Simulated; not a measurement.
`C[O][Zn][Cl]` + H₂S → `[SH][Zn][Cl]` + CH₃OH at 600 K and 1 bar (ligand exchange at a Zn–O bond).

Isolated molecules relaxed with PBE0-D4/def2-TZVP; ΔE leaves out vibrations. CCSD(T)/CBS adds triple-zeta CCSD(T) − MP2 to the extrapolated MP2 energy (def2 sets, frozen cores). This one scheme is used for every species. Scalar relativity is left out up to krypton. Each species was taken in one conformer, which may not be the lowest.

```json
{"species": "`C[O][Zn][Cl]`", "CCSD(T)/CBS energy (Eh)": "-2353.24457", "H − E (kJ/mol)": "157.9", "S (J/(mol·K))": "398.6"}
{"species": "H₂S", "CCSD(T)/CBS energy (Eh)": "-398.97279", "H − E (kJ/mol)": "60.8", "S (J/(mol·K))": "230.9"}
{"species": "`[SH][Zn][Cl]`", "CCSD(T)/CBS energy (Eh)": "-2636.62673", "H − E (kJ/mol)": "63.0", "S (J/(mol·K))": "354.9"}
{"species": "CH₃OH", "CCSD(T)/CBS energy (Eh)": "-115.61712", "H − E (kJ/mol)": "163.6", "S (J/(mol·K))": "277.3"}
```

H − E and S are ideal-gas, rigid-rotor, harmonic terms from PBE0-D4/def2-TZVP, for one conformer and one mirror image of each species. 1 Eh = 2625.50 kJ/mol, R = 8.31446 J/(mol·K).

By hand: ΔE, ΔH, ΔS and ΔG.

ΔE = (-2636.62673) + (-115.61712) − (-2353.24457) − (-398.97279) = -0.02649 Eh = -69.5 kJ/mol. Δ(H − E) = 63.0 + 163.6 − 157.9 − 60.8 = 7.9, so ΔH = -61.6 kJ/mol. ΔS = 354.9 + 277.3 − 398.6 − 230.9 = 2.7 J/(mol·K). ΔG = -61.6 − 600 × (2.7)/1000 = -63.2 kJ/mol.

By hand: the equilibrium constant, and the temperature at which ΔG would vanish if ΔH and ΔS stayed fixed.

log₁₀ K = −ΔG/(RT ln 10) = 5.5. ΔH and −TΔS have one sign here, so there is no such temperature.

The number of gas molecules stays the same, so ΔS is small and ΔH decides. A doubt of 5 kJ/mol in ΔE shifts log₁₀ K by 0.4 here. Other conformers and mirror images would add mixing entropy, several J/(mol·K) or more a flexible species. These are equilibria of isolated gas molecules and say nothing of rates. Largest T1 diagnostic: 0.015 (customary marks: 0.02 for closed shells, 0.045 for open ones).

ΔS is within the doubt of such terms, so its sign, and with it that verdict, could turn.

Wall times of runs on species here (3 to 7 atoms): PBE0-D4/def2-TZVP relaxation (4 runs), 0.6 to 25 s each; PBE0-D4/def2-TZVP vibrational analysis (4 runs), 2.9 to 68 s each. They ran on 2 to 4 threads of AMD EPYC 7R43 or Arm Neoverse V2 (where recorded). Some hosts were shared with other jobs. The program was a development build.
